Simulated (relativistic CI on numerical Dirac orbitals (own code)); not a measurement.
# Db60+: sensitivity of the levels to the model

Base calculation: Dirac-Coulomb-Breit CI, separate exchange-only KLI orbitals for each configuration, model QED (radiative potential, 1s self-energy scaled to tabulated hydrogen-like ionisation energies), unscaled Slater integrals.

CI space (outside the closed core [Ar] 3d10): 4s²4p⁶4d⁹, 4s²4p⁶4d⁸4f, 4s²4p⁵4d¹⁰, 4s²4p⁵4d⁹4f, 4s4p⁶4d¹⁰, 4s4p⁶4d⁹4f, 4s²4p⁶4d⁸5s, 4s²4p⁶4d⁷4f5s, 4s²4p⁶4d⁸5p, 4s²4p⁶4d⁸5d, 4s²4p⁵4d⁹5s, 4s²4p⁶4d⁷5s², 4s²4p⁶4d⁶4f5s², 4s²4p⁵4d⁷4f5s², 4s4p⁶4d⁷4f5s². Double excitations out of closed p, d and f shells are left out; levels of such configurations are missing from the list, as are those of other unlisted configurations, and high levels can miss mixing partners.

Variants: (1) P86 correlation estimate; (2) Breit term removed; (3) non-relativistic limit. Shifts of the energy above 4s²4p⁶4d⁹ ²D5/2, in eV, for the lowest level and the first level of each name with at least 55 % of one term (blank where a level changes its place among those of its configuration and J or its character, or is not in the variant):

```csv
Level,Base,Δ(1),Δ(2),Δ(3)
4s²4p⁶4d⁹ ²D5/2,0.000,0.000,0.000,0.000
4s²4p⁶4d⁹ ²D3/2,109.139,-0.002,+1.626,-109.139
4s²4p⁶4d⁸4f ⁴I°15/2,377.924,+2.506,+2.988,-39.990
4s²4p⁶4d⁸4f ⁴H°13/2,381.836,+2.506,+2.762,-42.218
4s²4p⁵4d¹⁰ ²P°3/2,422.700,+1.176,+2.529,-140.376
4s²4p⁶4d⁸4f ⁴F°3/2,447.065,+2.494,+2.596,
4s²4p⁶4d⁸4f ⁴I°11/2,454.742,+2.506,+3.390,
4s²4p⁶4d⁸4f ²K°13/2,458.526,+2.506,+3.791,
4s²4p⁶4d⁸4f ²I°11/2,472.819,+2.506,+3.351,
4s²4p⁶4d⁸4f ⁴I°13/2,487.024,+2.506,+4.463,
4s²4p⁶4d⁸4f ²K°15/2,491.198,+2.506,+4.917,-145.239
```

At this charge energies of transitions that change n are usually good to better than 1 %, and those within a shell (Δn = 0) to a few per cent.

Ionisation energy from the two ground configurations alone: base 4057.46 eV; P86 correlation estimate 4059.88 eV; Breit term removed 4060.69 eV. The NIST ASD value (theoretical) is 4057 eV.

LS names give the leading component of a level, which can be under half, so a name can repeat, a term be missing and a line seem to break the LS rules.

Timing: 4 timed runs behind this took 1.1 to 1.5 s of wall time each, on one thread of Intel Xeon 6975P-C (Granite Rapids). The hosts were shared with other jobs, which can slow a run.
